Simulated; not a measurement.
Born–Oppenheimer molecular dynamics of BCl3H3N (8 atoms, charge 0, multiplicity 1). It starts from a relaxed structure.

Method: RKS PBE/STO-3G.

```
ensemble        : NVT, Nosé–Hoover chain
time step       : 2 fs
steps asked     : 120
set temperature : 700 K
thermostat      : time constant 100 fs, chain length 3 (defaults)
seed            : 777460
```

Frames 4 fs apart, positions in Å.

Velocities at 140.0 fs (Å/ps):

```
N -7.82 -4.37 -3.76
H 2.75 12.96 -19.83
H -4.78 -3.59 -2.99
H -1.72 5.35 0.45
Cl -2.04 1.05 0.64
B -2.50 -5.05 -0.81
Cl 5.73 -0.08 3.16
Cl 0.27 1.88 -1.43
```

```xyz
8
Properties=species:S:1:pos:R:3 time_fs=140.0 energy_less_start_eV=0.656 T=283
N -0.072 0.061 -0.877
H -1.071 0.140 -1.326
H 0.335 1.019 -1.047
H 0.604 -0.537 -1.445
Cl -1.158 1.120 1.459
B -0.012 -0.064 0.795
Cl 1.901 0.019 1.303
Cl -0.703 -1.706 0.981
8
Properties=species:S:1:pos:R:3 time_fs=144.0 energy_less_start_eV=0.682 T=257
N -0.099 0.057 -0.894
H -1.012 0.132 -1.371
H 0.319 1.037 -1.075
H 0.561 -0.574 -1.436
Cl -1.167 1.128 1.463
B -0.008 -0.092 0.790
Cl 1.919 0.019 1.314
Cl -0.703 -1.704 0.977
8
Properties=species:S:1:pos:R:3 time_fs=148.0 energy_less_start_eV=0.578 T=393
N -0.101 0.080 -0.909
H -1.084 0.030 -1.405
H 0.299 1.026 -1.125
H 0.472 -0.675 -1.411
Cl -1.177 1.143 1.467
B 0.018 -0.119 0.783
Cl 1.929 0.020 1.321
Cl -0.705 -1.714 0.975
8
Properties=species:S:1:pos:R:3 time_fs=152.0 energy_less_start_eV=0.499 T=508
N -0.100 0.104 -0.927
H -1.065 -0.053 -1.277
H 0.314 1.046 -1.255
H 0.404 -0.721 -1.364
Cl -1.183 1.159 1.472
B 0.057 -0.127 0.777
Cl 1.928 0.022 1.323
Cl -0.709 -1.736 0.976
8
Properties=species:S:1:pos:R:3 time_fs=156.0 energy_less_start_eV=0.429 T=605
N -0.084 0.124 -0.935
H -1.151 -0.047 -1.111
H 0.281 0.987 -1.412
H 0.424 -0.715 -1.354
Cl -1.185 1.176 1.475
B 0.095 -0.111 0.776
Cl 1.919 0.023 1.322
Cl -0.713 -1.766 0.977
8
Properties=species:S:1:pos:R:3 time_fs=160.0 energy_less_start_eV=0.520 T=503
N -0.067 0.128 -0.931
H -1.107 0.035 -0.967
H 0.219 0.974 -1.551
H 0.432 -0.690 -1.389
Cl -1.181 1.192 1.476
B 0.124 -0.077 0.781
Cl 1.902 0.025 1.318
Cl -0.716 -1.798 0.977
8
Properties=species:S:1:pos:R:3 time_fs=164.0 energy_less_start_eV=0.570 T=450
N -0.040 0.133 -0.920
H -1.121 0.071 -0.919
H 0.144 0.962 -1.535
H 0.357 -0.708 -1.441
Cl -1.171 1.205 1.475
B 0.135 -0.037 0.794
Cl 1.882 0.028 1.311
Cl -0.715 -1.828 0.977
8
Properties=species:S:1:pos:R:3 time_fs=168.0 energy_less_start_eV=0.570 T=455
N -0.024 0.132 -0.901
H -1.080 0.048 -0.945
H 0.165 1.052 -1.453
H 0.247 -0.735 -1.467
Cl -1.155 1.216 1.471
B 0.122 -0.009 0.808
Cl 1.859 0.031 1.304
Cl -0.709 -1.852 0.974
8
Properties=species:S:1:pos:R:3 time_fs=172.0 energy_less_start_eV=0.466 T=603
N -0.024 0.130 -0.879
H -1.088 0.049 -0.992
H 0.265 1.051 -1.294
H 0.248 -0.716 -1.463
Cl -1.134 1.227 1.466
B 0.087 -0.004 0.820
Cl 1.837 0.036 1.297
Cl -0.699 -1.869 0.971
8
Properties=species:S:1:pos:R:3 time_fs=176.0 energy_less_start_eV=0.217 T=927
N -0.043 0.123 -0.849
H -1.092 0.136 -1.045
H 0.418 1.052 -1.173
H 0.402 -0.666 -1.425
Cl -1.112 1.237 1.461
B 0.037 -0.034 0.826
Cl 1.815 0.042 1.291
Cl -0.686 -1.878 0.966
8
Properties=species:S:1:pos:R:3 time_fs=180.0 energy_less_start_eV=0.167 T=1011
N -0.059 0.121 -0.815
H -1.059 0.255 -1.167
H 0.492 0.987 -1.048
H 0.531 -0.600 -1.321
Cl -1.089 1.249 1.456
B -0.017 -0.096 0.826
Cl 1.793 0.049 1.284
Cl -0.670 -1.880 0.962
8
Properties=species:S:1:pos:R:3 time_fs=184.0 energy_less_start_eV=0.220 T=949
N -0.065 0.127 -0.781
H -0.979 0.307 -1.325
H 0.527 1.022 -0.911
H 0.542 -0.625 -1.238
Cl -1.067 1.262 1.452
B -0.068 -0.176 0.826
Cl 1.769 0.057 1.277
Cl -0.654 -1.880 0.958
```

Of the whole run (240 fs, mean temperature of the second half 569 K): The conserved energy wandered by up to 5.3 meV per atom (net 4.8 meV per atom), which is poor conservation. The mean temperature of the second half is 19 % below the set value. A step of 2 fs is long for free X–H stretches (periods near 10 fs) and can bias their spread and the temperature. A run of 0.24 ps of so small a system gives no equilibrium averages. Limits of this set-up: minimal basis.

Time of the run: 7.3 min on 1 CPU thread of a shared host.
